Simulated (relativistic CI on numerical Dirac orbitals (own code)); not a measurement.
# Sensitivity of the levels of Md2+ to α and to the nuclear radius

Method of calculation: Dirac-Coulomb-Breit CI, orbitals from a KLI potential per configuration, valence Slater integrals scaled by 0.85, P86 correlation energy added to each configuration, derivatives by finite differences, QED left out (own radial code, finite nucleus).

CI space (outside the closed core [Xe] 4f14 5d10 6s2): 5f13 6p6, 5f12 6p6 7s, 5f12 6p6 6d, 5f12 6p6 7p, 5f11 6p6 7s2, 5f12 6p6 6f, 5f13 6p5 6d, 5f12 6p6 7d. Levels of other configurations are missing.

With x = (α/α₀)² − 1 an excitation energy changes as ω = ω₀ + qx; K = 2q/ω₀ is the relative enhancement. Terms are leading LS components, so labels can repeat. The field-shift factor is F = δν/δ⟨r²⟩ for the transition from the lowest level.

Lowest level 5f13 6p6 2F°_7/2.

| Level | ω₀ (cm⁻¹) | q (cm⁻¹) | K | F (GHz/fm²) |
| --- | --- | --- | --- | --- |
| 5f13 6p6 2F°_5/2 | 15699.4 | 11720 | 1.49 | 7.52 |
| 5f12 6p6 7s 4H_13/2 | 24055.1 | -118200 | -9.83 | 330 |
| 5f12 6p6 7s 2H_11/2 | 25225.6 | -117000 | -9.28 | 325 |
| 5f12 6p6 7s 4F_9/2 | 27520.0 | -112500 | -8.18 | 299 |
| 5f12 6p6 7s 2F_7/2 | 28641.6 | -118100 | -8.25 | 327 |
| 5f12 6p6 6d 4F_9/2 | 30882.7 | -74830 | -4.85 | 120 |
| 5f12 6p6 6d 2K_15/2 | 34431.5 | -67390 | -3.91 | 86.9 |
| 5f12 6p6 6d 4G_11/2 | 34901.1 | -67900 | -3.89 | 92.2 |
| 5f12 6p6 6d 4F_7/2 | 35247.5 | -68180 | -3.87 | 92 |
| 5f12 6p6 6d 4K_17/2 | 36708.4 | -66310 | -3.61 | 95.4 |
| 5f12 6p6 6d 2F_5/2 | 37014.9 | -83670 | -4.52 | 159 |
| 5f12 6p6 6d 4H_13/2 | 37984.2 | -67240 | -3.54 | 89.1 |
| 5f12 6p6 7s 2D_3/2 | 38228.4 | -115000 | -6.01 | 318 |
| 5f12 6p6 6d 2H_9/2 | 38512.5 | -71950 | -3.74 | 114 |
| 5f12 6p6 7s 2D_5/2 | 38682.0 | -99180 | -5.13 | 243 |
| 5f12 6p6 6d 2H_11/2 | 38975.2 | -67950 | -3.49 | 91.1 |
| 5f12 6p6 7s 4H_11/2 | 39788.8 | -104700 | -5.26 | 329 |
| 5f12 6p6 7s 4H_9/2 | 39869.1 | -100200 | -5.03 | 301 |
| 5f12 6p6 6d 2F_7/2 | 40443.6 | -71530 | -3.54 | 123 |
| 5f12 6p6 6d 4I_15/2 | 40717.6 | -66200 | -3.25 | 95.8 |
| 5f12 6p6 6d 2I_13/2 | 41010.0 | -66420 | -3.24 | 95.3 |
| 5f12 6p6 6d 4G_11/2 | 41739.2 | -67440 | -3.23 | 97.5 |
| 5f12 6p6 6d 2G_9/2 | 42205.6 | -67740 | -3.21 | 110 |

For a near-neutral ion this model can misplace configurations by up to about 10,000 cm⁻¹ (more where the count of f electrons changes) and terms by 10 to 25 % of their spread. Rates follow the energies as ν³ (E1, M1) or ν⁵ (E2), so they and the lifetimes can be off by large factors. The fine structure of a lone outer electron comes out too small, for d and f at times inverted, and misplaced configurations move strength between like terms.
